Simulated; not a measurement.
`C[O][Al]([NH2])[SiH3]` and `[NH2][Al]([F])[SiH3]` differ in one atom or group.

PBE0-D4/def2-TZVP geometries, multiplicity 1. Each molecule was computed in one conformer, which needn't be the lowest.

```json
{"property": "LUMO energy (PBE/def2-TZVPP) / eV", "`C[O][Al]([NH2])[SiH3]`": "-1.36"}
{"property": "LUMO energy (ωB97M-V/def2-TZVPP) / eV", "`C[O][Al]([NH2])[SiH3]`": "1.06"}
{"property": "LUMO energy (B3LYP/def2-TZVPP) / eV", "`C[O][Al]([NH2])[SiH3]`": "-0.77"}
{"property": "size of the dipole moment (B3LYP/def2-TZVPP) / D", "`C[O][Al]([NH2])[SiH3]`": "0.65"}
{"property": "HOMO–LUMO gap (PBE0/def2-TZVPP) / eV", "`C[O][Al]([NH2])[SiH3]`": "6.77"}
{"property": "HOMO energy (PBE0/def2-TZVPP) / eV", "`C[O][Al]([NH2])[SiH3]`": "-7.38"}
```

Task: What does the change do to each property? (Best estimate.)

Result: The calculation gave: 
```json
{"property": "LUMO energy (PBE/def2-TZVPP) / eV", "`[NH2][Al]([F])[SiH3]`": "-1.63", "shift": "-0.27"}
{"property": "LUMO energy (ωB97M-V/def2-TZVPP) / eV", "`[NH2][Al]([F])[SiH3]`": "0.81", "shift": "-0.25"}
{"property": "LUMO energy (B3LYP/def2-TZVPP) / eV", "`[NH2][Al]([F])[SiH3]`": "-1.05", "shift": "-0.28"}
{"property": "size of the dipole moment (B3LYP/def2-TZVPP) / D", "`[NH2][Al]([F])[SiH3]`": "2.12", "shift": "1.47"}
{"property": "HOMO–LUMO gap (PBE0/def2-TZVPP) / eV", "`[NH2][Al]([F])[SiH3]`": "6.91", "shift": "0.14"}
{"property": "HOMO energy (PBE0/def2-TZVPP) / eV", "`[NH2][Al]([F])[SiH3]`": "-7.79", "shift": "-0.41"}
```

With PBE0 the HOMO falls by 0.41 eV and the LUMO falls by 0.27 eV, so the gap widens by about 0.14 eV. PBE moves the HOMO by -0.42 eV and ωB97M-V by -0.49 eV. Dipoles are sizes alone; their direction can turn.

B3LYP here is the variant with VWN-RPA as its local correlation; programs differ in this.

Positive LUMOs are unbound, so they and the gaps depend on the basis.

Wall times of runs on species here (9 to 13 atoms): PBE0-D4/def2-TZVPP single point (2 runs), 3.3 to 4.1 s each on 2 to 4 threads; B97M-V/def2-TZVPP single point, 12 s on 2 threads; wB97M-V/def2-TZVPP single point (2 runs), 14 to 15 s each on 2 to 4 threads; PBE0-D4/def2-TZVP relaxation (2 runs), 32 s to 2 min each on 2 to 4 threads; PBE0-D4/def2-TZVP vibrational analysis, 2.1 min on 2 threads. They ran on Arm Neoverse V1 or Arm Neoverse V2. The hosts were shared, and the program was a development build.
